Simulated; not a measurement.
Reactions of CH5ClGeSe, SMILES `Cl[CH2][GeH2][SeH]`.

Gas-phase electronic energies from the program, PBE0-D4/def2-TZVP geometries. CCSD(T)/CBS is the MP2 limit (def2-TZVPP, def2-QZVPP) plus CCSD(T) − MP2 in def2-TZVPP, frozen cores. This one scheme is used for every species. Elements past krypton have def2 core potentials. For Ge, In, Se outer-core shells are correlated without core-valence functions, which leaves a few kJ/mol of doubt a bond. Scalar relativity is left out up to krypton. Each species was taken in one conformer, which may not be the lowest. Close contacts that the SMILES don't draw, and that count in the energies: Cl···Al 2.70 Å in `[NH2][AlH][CH2]Cl`.

(1) Order these by ΔE at CCSD(T)/CBS, lowest first. (An estimate is asked.)
A. `Cl[CH2][GeH2][SeH]` + `C#C[SiH2]C[SiH3]` → `C#[C][GeH2][CH2]Cl` + `[SiH3]C[SiH2][SeH]`
B. `Cl[CH2][GeH2][SeH]` + `[NH2][AlH][CH2]Cl` → `Cl[CH2][AlH][SeH]` + `[NH2][GeH2][CH2]Cl`
C. `Cl[CH2][GeH2][SeH]` + `C=N` → `N=[CH][GeH2][CH2]Cl` + H₂Se
D. `Cl[CH2][GeH2][SeH]` + `[CH3][In]([OH])[F]` → `[CH3][In]([F])[SeH]` + `[OH][GeH2][CH2]Cl`
E. `Cl[CH2][GeH2][SeH]` + `C#C` → `C#[C][GeH2][CH2]Cl` + H₂Se
F. `Cl[CH2][GeH2][SeH]` + `O[CH2][Zn][F]` → `[OH][GeH2][CH2]Cl` + `[F][Zn][CH2][SeH]`
G. `Cl[CH2][GeH2][SeH]` + `C=CCO` → `[OH][GeH2][SeH]` + `C=CCCCl`
H. `Cl[CH2][GeH2][SeH]` + `CO[SiH2]F` → `F[SiH2]OC[SeH]` + `Cl[CH2][GeH3]`

Largest T1 diagnostic: 0.016, for `O[CH2][Zn][F]`.

## Answers

(1) G (-1.07 eV), D (-0.58 eV), F (-0.46 eV), A (+0.14 eV), B (+0.27 eV), E (+0.43 eV), C (+0.82 eV), H (+1.03 eV).

Wall times of runs on species here (3 to 13 atoms): PBE0-D4/def2-TZVPP single point (22 runs), 0.4 to 4.4 s each; MP2/def2-QZVPP single point (17 runs), 13 to 31 s each; PBE0-D4/def2-TZVP relaxation (22 runs), 2.4 to 61 s each; CCSD(T)/def2-TZVPP single point (20 runs), 1.1 s to 4.3 min each. They ran on 2 to 4 threads of various AMD EPYC, Arm Neoverse and Intel Xeon processors (where recorded). Some hosts were shared with other jobs. The program was a development build.
